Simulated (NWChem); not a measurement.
```csv
,SMILES,formula,geometry optimised at
A,[OH2]->[Ag][I],AgH2OI,PBE0/def2-SVP
B,[OH2]->[Ag][Br],AgH2OBr,PBE0/def2-SVP
C,BNC,CH6BN,PBE0/def2-SVP
D,[Cl][Ag]<-[OH2],AgH2OCl,PBE0/def2-SVP
```

Rank by static isotropic polarisability, lowest first, as NWChem gives it at B3LYP/def2-SVPD; def2 core potentials past Kr. Flexible species stand in one conformer each, which need not be the lowest.

C (39.2 bohr³), D (51.4 bohr³), B (61.0 bohr³), A (77.7 bohr³)
